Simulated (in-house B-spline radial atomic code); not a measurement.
Ionisation energies along the 7-electron series, configuration 1s2 2s2 2p1/2(2) 2p3/2(1), as differences of self-consistent energies. Dirac energy differences include first-order Breit, QED and recoil terms. NIST's values go from ground level to ground level; the uncertainty of those that are theory runs from under 0.1 % in few-electron ions to several per cent in heavy many-electron ones. Computed with a radial B-spline atomic code at the basis-set limit: Dirac-Hartree-Fock, jj configuration that fills j = l - 1/2 first, finite nuclei.

A number in brackets counts the electrons of a j subshell.

| ion | configuration after | ionisation energy (eV) | IE/(q+1)² (eV) | -ε less Coulomb ΔSCF (eV) | Breit and QED recoil part (eV) | tabulated value (eV) | tabulated kind | computed minus tabulated (eV) |
| --- | --- | --- | --- | --- | --- | --- | --- | --- |
| Lr96+ | [He] 2s2 2p1/2(2) | 33898.7 | 3.6028 | 1.5143 | -47.759 | 33900 | tabulated theory | -1 |
| Rf97+ | [He] 2s2 2p1/2(2) | 34611.3 | 3.6038 | 1.5078 | -49.225 | 34600 | tabulated theory | 11 |
| Db98+ | [He] 2s2 2p1/2(2) | 35332.0 | 3.6049 | 1.501 | -50.72 | 35300 | tabulated theory | 32 |
| Sg99+ | [He] 2s2 2p1/2(2) | 36060.8 | 3.6061 | 1.4937 | -52.242 | 36100 | tabulated theory | -39 |
| Bh100+ | [He] 2s2 2p1/2(2) | ? | ? | ? | ? | ? | tabulated theory | ? |
| Hs101+ | [He] 2s2 2p1/2(2) | ? | ? | ? | ? | ? | tabulated theory | ? |
| Mt102+ | [He] 2s2 2p1/2(2) | 38296.2 | 3.6098 | 1.4695 | -56.979 | 38300 | tabulated theory | -4 |

(1) Fill in the row of Bh100+.

(2) Fill in the row of Hs101+.

Results:

(1) ionisation energy (eV): 36797.7; IE/(q+1)² (eV): 3.6073; -ε less Coulomb ΔSCF (eV): 1.4861; Breit and QED recoil part (eV): -53.792; tabulated value (eV): 36800; computed minus tabulated (eV): -2.

(2) ionisation energy (eV): 37542.9; IE/(q+1)² (eV): 3.6085; -ε less Coulomb ΔSCF (eV): 1.478; Breit and QED recoil part (eV): -55.371; tabulated value (eV): 37500; computed minus tabulated (eV): 43.

Run times: 14 timed runs behind this needed 0.1 to 0.2 s of wall time each (median 0.14 s), on one thread (processor not recorded).
